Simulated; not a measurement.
Coupled-cluster diagnostics for WSe2⁻ (the lowest doublet isomer of a short search).

Geometry of the doublet (PBE-D4/def2-TZVPD):

```tsv
atom	x (Å)	y (Å)	z (Å)
W1	-0.263	-0.459	-0.390
Se2	1.798	-0.989	0.505
Se3	-1.535	1.448	-0.115
```

In the def2 sets W takes a core potential; there is no spin–orbit coupling. Correlated methods freeze 18 core orbitals; core or outer-core shells of W, Se are correlated, in sets that lack core-valence functions. The geometry of the doublet was relaxed on an unsound state (⟨S²⟩ 1.45, where a pure state has 0.75). The structure comes from a short search, and lower isomers may exist.

Geometry of the charge -1 quartet (PBE-D4/def2-TZVPD):

Cartesian coordinates in Å:
```
W 0.068 0.494 -0.182
Se -1.801 0.412 1.219
Se 1.733 -0.905 -1.037
```

Problem. Estimate the CCSD(T) correlation energy, the shares of MP2 and (T), T1 and the reference's ⟨S²⟩ for: charge -1, doublet, own geometry in def2-SVPD; charge -1, quartet, own geometry in def2-SVPD; and the rough time on 4 threads of Arm Neoverse V1 on a shared host.

Solution. 
| state | basis | correlation (eV) | MP2 share (%) | (T) share (%) | T1 | ⟨S²⟩ (pure) | wall time | remarks |
| --- | --- | --- | --- | --- | --- | --- | --- | --- |
| charge -1, doublet, own geometry | def2-SVPD | -21.550 | 97.1 | 5.1 | 0.031 | 1.71 (0.75) | 28 s | flagged by the program, spin-contaminated (⟨S²⟩ 1.71) |
| charge -1, quartet, own geometry | def2-SVPD | -20.727 | 97.3 | 4.4 | 0.027 | 4.14 (3.75) | 18 s | spin-contaminated (⟨S²⟩ 4.14) |
Customary marks for T1 are 0.02 (closed shells), 0.045 (open shells) and about 0.05 (3d metals). T1 exceeds 0.02 in 2 of 2 rows and 0.045 in 0; the higher it lies, the less the single-reference result can be trusted.
